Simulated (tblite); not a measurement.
Input of a run (GFN2-xTB geometry optimisation, gas phase (tblite 0.8.0)), started from a force field or distance geometry:
```
{"job": {"kind": "relax", "xc": "GFN2-xTB", "basis": "xTB"}, "charge": 0, "multiplicity": 2}
C     -2.687100    -0.811500    -0.973500
C     -1.830700    -1.045500    -0.006700
C     -1.188300     0.124800     0.709200
C      0.289900     0.071100     0.519200
Si     1.146700     1.478700     1.370800
C      0.615100    -0.084300    -0.925900
Si     2.504600    -0.150100    -1.019600
H     -3.131000    -1.683100    -1.462200
H     -2.964800     0.202000    -1.280200
H     -1.544800    -2.045700     0.328500
H     -1.515600     0.114900     1.768800
H     -1.651700     1.032300     0.232200
H      0.602400    -0.903800     1.023200
H      1.785200     2.428100     0.450600
H      0.290700     2.173200     2.356300
H      0.180300    -1.052400    -1.283400
H      0.230300     0.741900    -1.549800
H      2.855800    -0.528000    -2.396300
H      3.093100     1.136500    -0.653300
H      2.915000    -1.188700    -0.030300
```

Output (eV, eV/Å):
```
step      E/eV     max force
  0    -562.45743    2.077
  1    -562.62581    0.977
  2    -562.67851    0.806
  3    -562.71893    0.497
  4    -562.76306    0.408
  5    -562.79341    0.409
  6    -562.81964    0.367
  7    -562.83921    0.345
  8    -562.85742    0.364
  9    -562.87290    0.370
 10    -562.88601    0.271
 11    -562.89674    0.205
 12    -562.90603    0.196
 13    -562.91474    0.186
 14    -562.92197    0.157
 15    -562.92682    0.174
 16    -562.93047    0.131
 17    -562.93391    0.123
 18    -562.93725    0.124
 19    -562.94043    0.135
 20    -562.94354    0.143
 21    -562.94667    0.122
 22    -562.94951    0.113
 23    -562.95160    0.109
 24    -562.95301    0.112
 25    -562.95420    0.091
 26    -562.95551    0.097
 27    -562.95697    0.105
 28    -562.95837    0.092
 29    -562.95957    0.084
 30    -562.96071    0.071
 31    -562.96185    0.090
 32    -562.96297    0.099
 33    -562.96409    0.082
 34    -562.96528    0.075
 35    -562.96661    0.093
 36    -562.96807    0.091
 37    -562.96945    0.075
 38    -562.97065    0.074
 39    -562.97181    0.079
 40    -562.97294    0.077
 41    -562.97412    0.092
 42    -562.97563    0.101
 43    -562.97746    0.096
 44    -562.97930    0.081
 45    -562.98105    0.080
 46    -562.98285    0.086
 47    -562.98475    0.094
 48    -562.98624    0.146
 49    -562.98580    0.178
 50    -562.98821    0.073
 51    -562.98900    0.069
 52    -562.99140    0.060
 53    -562.99254    0.054
 54    -562.99370    0.077
 55    -562.99434    0.071
 56    -562.99543    0.071
 57    -562.99627    0.067
 58    -562.99706    0.062
 59    -562.99750    0.050
 60    -562.99785    0.040
 61    -562.99811    0.032
 62    -562.99831    0.029
 63    -562.99846    0.033
 64    -562.99862    0.029
 65    -562.99878    0.027
 66    -562.99896    0.024
 67    -562.99908    0.025
 68    -562.99917    0.022
 69    -562.99927    0.026
 70    -562.99938    0.023
 71    -562.99948    0.022
 72    -562.99956    0.027
 73    -562.99965    0.024
 74    -562.99974    0.020
 75    -562.99984    0.022
 76    -562.99992    0.019
 77    -562.99998    0.018
 78    -563.00005    0.020
 79    -563.00014    0.023
 80    -563.00023    0.025
 81    -563.00032    0.022
 82    -563.00041    0.020
 83    -563.00051    0.024
 84    -563.00064    0.029
 85    -563.00080    0.044
 86    -563.00099    0.043
 87    -563.00120    0.037
 88    -563.00141    0.028
 89    -563.00162    0.037
 90    -563.00184    0.042
 91    -563.00205    0.041
 92    -563.00227    0.030
 93    -563.00246    0.030
 94    -563.00259    0.022
 95    -563.00269    0.025
 96    -563.00277    0.020
 97    -563.00285    0.021
 98    -563.00293    0.023
 99    -563.00304    0.035
100    -563.00319    0.041
101    -563.00333    0.030
102    -563.00341    0.017
103    -563.00346    0.015
104    -563.00351    0.023
105    -563.00357    0.026
106    -563.00363    0.020
107    -563.00368    0.013
108    -563.00370    0.013
109    -563.00373    0.016
110    -563.00378    0.019
111    -563.00386    0.018
112    -563.00393    0.015
113    -563.00397    0.015
114    -563.00400    0.014
115    -563.00403    0.012
116    -563.00405    0.008
```

**Question.** Summarise the run.

**Answer.** The energy falls by 12.6 kcal/mol over 116 L-BFGS steps, the largest force on an atom goes from 2.08 to 0.008 eV/Å, and the atoms move by 0.369 Å rms after alignment. The bond that changes most is C3–C4 (ends: carbon bonded to 2 C and 2 H; carbon bonded to 2 C, Si and H), which lengthens by 0.049 Å. Bonds longer at the end by more than 0.005 Å: 5 of 19; shorter: 12. Among the angles that change most is C4–C6–Si7, from 105.6° to 112.8°. Among the dihedrals that turn most is C3–C4–Si5–H14, from -113° to -67°. The energy rose by more than 1e-5 eV at step 49. The first step brought 31 % of the lowering.

**Question.** What are the final bond lengths?

**Answer.** C1=C2 1.320 Å, C2–C3 1.494 Å, C3–C4 1.540 Å, C4–Si5 1.902 Å, C4–C6 1.529 Å, C6–Si7 1.901 Å, C1–H8 1.077 Å, C1–H9 1.078 Å, C2–H10 1.084 Å, C3–H11 1.095 Å, C3–H12 1.093 Å, C4–H13 1.097 Å, Si5–H14 1.462 Å, Si5–H15 1.464 Å, C6–H16 1.093 Å, C6–H17 1.093 Å, Si7–H18 1.469 Å, Si7–H19 1.465 Å, Si7–H20 1.465 Å. Numbering counts from 1 in the input's order; the species is `[SiH3]C[C@@H]([SiH2])CC=C` [radical].

On one thread, Intel Xeon at 2.70 GHz (x86_64) (shared host), this took 2.4 s wall.

Its GFN2-xTB frequencies are all real (lowest 57 cm⁻¹).

One conformer stands for the species.

All values are computed, not measured.
